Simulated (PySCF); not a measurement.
C2H7FSi3, SMILES F[SiH2]C#C[SiH2][SiH3].

Geometry: r2SCAN-D4/def2-SVP. This is a generated structure with no PubChem entry under its InChIKey; it may be hypothetical.

Two levels are set side by side: TDDFT-PBE/def2-SVPD (PySCF) and TDDFT-CAM-B3LYP/def2-SVPD (PySCF). Vertical, same geometry. The lowest singlet is HOMO−1→LUMO 94 % with PBE and HOMO−1→LUMO 79 % with the other functional; states are paired by order. Differences are taken from unrounded values.

| quantity | TDDFT-CAM-B3LYP |
|---|---|
| lowest singlet excitation (eV) | 5.26 |
| lowest triplet excitation (TDA) (eV) | 4.37 |
| first bright state (f over 0.05) (eV) | 7.03 |
| its oscillator strength | 0.62 |

Problem. What does TDDFT-PBE give, and how far is it from TDDFT-CAM-B3LYP? (An estimate is asked for; the answer gives what the named calculation found.)

Solution. 
| quantity | TDDFT-PBE | TDDFT-PBE minus TDDFT-CAM-B3LYP |
|---|---|---|
| lowest singlet excitation (eV) | 5.01 | -0.24 |
| lowest triplet excitation (TDA) (eV) | 4.23 | -0.14 |
| first bright state (f over 0.05) (eV) | 5.13 | -1.90 |
| its oscillator strength | 0.11 | -0.51 |

A lower first singlet is the usual sign of a functional without exact exchange. Differences between two approximate levels are no errors against the true value.

Rough cost on one machine, each run with all the roots and properties that it gave: TDDFT-CAM-B3LYP against TDDFT-PBE about 10 times.
